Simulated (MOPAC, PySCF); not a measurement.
C4H8BN, SMILES `B/C=C/C=C\N`, neutral singlet in the gas phase. 

Cartesian coordinates (Å):
SMILES: B/C=C/C=C\N
```xyz
14

B      2.8348    -0.2547    -0.5557
C      1.7071     0.5412     0.0613
C      0.4195     0.1052    -0.0119
C     -0.7249     0.7540     0.5270
C     -1.9974     0.2910     0.4352
N     -2.4250    -0.8261    -0.1939
H      2.5786    -1.2866    -1.1186
H      3.9772     0.1056    -0.5037
H      1.8775     1.4834     0.5825
H      0.2663    -0.8369    -0.5401
H     -0.5811     1.6910     1.0518
H     -2.7968     0.8697     0.8868
H     -1.7699    -1.4936    -0.5584
H     -3.3659    -1.1433    -0.0620
```
Charge 0, multiplicity 1.

All levels are single points at this geometry (PBE0-D4/def2-TZVP); Pople sets use spherical d functions. Orbital energies aren't observables, and empty levels follow the basis.

```
level                       HOMO (eV)  LUMO (eV)  gap (eV)  dipole (D)  vertical IE, Delta-SCF (eV)
--------------------------  ---------  ---------  --------  ----------  ---------------------------
PBE0-D4/def2-TZVP in PySCF      -6.03      -1.73      4.30        5.43                         7.83
B3LYP/6-311+G** in PySCF        -5.88      -1.96      3.92        5.32                            –
BP86/6-31G* in PySCF            -4.90      -2.21      2.69        5.86                            –
M06-2X/6-31G* in PySCF          -6.68      -0.52      6.15        5.15                            –
PBE/6-31G* in PySCF             -4.81      -2.13      2.68        5.87                         7.59
HF/3-21G in PySCF               -7.68       2.12      9.80        5.31                            –
HF/6-31G* in PySCF              -7.64       2.25      9.89        4.99                            –
HF/STO-3G in PySCF              -5.77       5.21     10.98        4.31                            –
AM1 in MOPAC                    -8.22       0.08      8.30        3.96                            –
```
